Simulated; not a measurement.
The numbers below are computed, except where a source is named.
Cf II, configuration [Rn] 5f(up 5, down 5) 7s(up 0.5, down 0.5) (fractional occupations, a model configuration). Level of theory: scalar-relativistic Kohn-Sham, PBE, spin-polarised, spherical densities, finite nucleus; Fermi nuclear charge, rms radius 5.84 fm (estimated from 0.836 A^(1/3) + 0.57 fm) (a radial shooting solver on a logarithmic mesh with Libxc functionals).

Unscreened Slater integrals over Kohn-Sham orbitals (hartree). They are taken over the spin-up orbitals.

integral      value
F0(7s,7s)   0.25146
F0(7s,5f)   0.31821
G3(7s,5f)  0.018713
F0(7s,6p)   0.30870
G1(7s,6p)  0.032091
F0(7s,6s)   0.31610
G0(7s,6s)  0.011714
F0(5f,5f)   0.77217
F2(5f,5f)   0.37590
F4(5f,5f)   0.24332
F6(5f,5f)   0.17795
F0(5f,6p)   0.61361
F2(5f,6p)   0.26801
G2(5f,6p)   0.17937
G4(5f,6p)   0.13078
F0(5f,6s)   0.71814
G3(5f,6s)   0.22425
F0(6p,6p)   0.54469
F2(6p,6p)   0.29645
F0(6p,6s)   0.60159
G1(6p,6s)   0.36561
F0(6s,6s)   0.68985

Derived for the open shells (J is the average intra-shell exchange parameter used in DFT+U). 5f: F4/F2 = 0.647, F6/F2 = 0.473, J = (286 F2 + 195 F4 + 250 F6)/6435 = 0.03099 hartree.

Timing: the run behind this needed 0.36 s (wall time) on one thread (processor not recorded).
